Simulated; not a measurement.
Reaction (redistribution): `[SiH3]C[SiH2][SbH2]` + `B[SiH2]CS` → `SC[SiH2][SbH2]` + `B[SiH2]C[SiH3]`

Calculated with an electronic-structure code (gas phase, PBE0-D4/def2-TZVP geometries, no zero-point term in ΔE). CCSD(T)/CBS adds triple-zeta CCSD(T) − MP2 to the extrapolated MP2 energy (def2 sets, frozen cores). Functionals use def2-TZVPP. Elements past krypton have def2 core potentials. For Sb outer-core shells are correlated without core-valence functions, which leaves a few kJ/mol of doubt a bond. Each species was taken in one conformer, which may not be the lowest.

| level | ΔE (kJ/mol) |
| --- | --- |
| PBE-D4 | -3.9 |
| ωB97M-V | -2.7 |

Task: What does CCSD(T)/CBS give? (An estimate is asked.)

Result: the program gave: -2.6 kJ/mol. The listed levels differ from it by -1.3, -0.1 kJ/mol.

Largest T1 diagnostic among the species: 0.013.

The D4 term adds +4.1 kJ/mol with B3LYP and +2.2 kJ/mol with PBE0; it sums over pairs of atoms, weighted by their polarisabilities, and B3LYP, whose exchange is more repulsive, gets the larger term.

CCSD(T)/CBS has its own doubt, a few kJ/mol and more with outer-core shells, so smaller differences from it don't rank the levels.

B3LYP here is the variant with VWN-RPA as its local correlation; programs differ in this.

Wall-clock times of runs on species here (11 to 13 atoms): PBE-D4/def2-TZVPP single point (4 runs), 2.6 to 5 s each; B97M-V/def2-TZVPP single point (2 runs), 16 to 18 s each; PBE0-D4/def2-TZVP relaxation (4 runs), 36 to 63 s each; CCSD(T)/def2-TZVPP single point (4 runs), 1.7 to 10 min each. They ran on 2 to 4 threads of Arm Neoverse V1. The hosts were shared, and the program was a development build.
